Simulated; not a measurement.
FIn (SMILES [F][In]), singlet, geometry from GFN2-xTB (such geometries of metal compounds can be far from the true shape) (all electrons, no relativity).

The input:
Input:
```yaml
crystal:
  periodic: [false, false, false]
  atoms:
    - {symbol: In, position_ang: [-0.00000000, -0.00000000, -0.31421463]}
    - {symbol: F, position_ang: [0.00000000, 0.00000000, 1.71072408]}
basis:
  gaussian:
    orbitals: STO-3G
hamiltonian:
  xc: b3lyp5
```

Q: Estimate the total energy that B3LYP5/STO-3G run with an electronic-structure code returns for this input.

A: -5782.960967 Ha

Q: Estimate the number of basis functions that B3LYP5/STO-3G returns for this input.

A: 32
